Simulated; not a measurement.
The astatine anion At-, [Rn], held by a Watson sphere: a shell of charge +1 at radius R that stands for the Madelung well of a crystal (potential energy -1/R inside, -1/r outside, in hartree with lengths in bohr). All-electron calculation, scalar-relativistic Kohn-Sham, PBEsol, spin-polarised, spherical densities, finite nucleus; Fermi nuclear charge, rms radius of each element as measured or else 0.836 A^(1/3) + 0.57 fm. Program: a radial shooting solver on a logarithmic mesh with Libxc functionals. Response by self-consistent Sternheimer equations with the Hartree and adiabatic LDA kernel, the relativistic mass of each level held fixed and spin-orbit coupling left out. The sphere does not respond.

R (bohr)	e(5d) (eV)	e(6s) (eV)	e(6p) (eV)	<r> 6p (bohr)	sum of <r^2> (bohr^2)	X-ray form factor at sin(theta)/lambda = 0.3 1/angstrom	alpha (bohr^3)
2.91	-38.872	-19.285	-7.011	2.664	85.71	63.644	46.32
3.57	-38.309	-18.543	-6.403	2.734	88.65	63.674	54.48
3.74	-38.171	-18.372	-6.242	2.749	89.30	63.679	56.65
4.06	-37.916	-18.065	-5.945	2.773	90.38	63.686	60.68
5.08	-37.145	-17.210	-5.079	2.823	92.84	63.695	72.39
6.02	-36.527	-16.565	-4.421	2.846	94.14	63.697	80.89

Cost: 6 timed runs behind this took 0.5 to 0.52 s of wall time each (median 0.51 s), on one thread (processor not recorded).
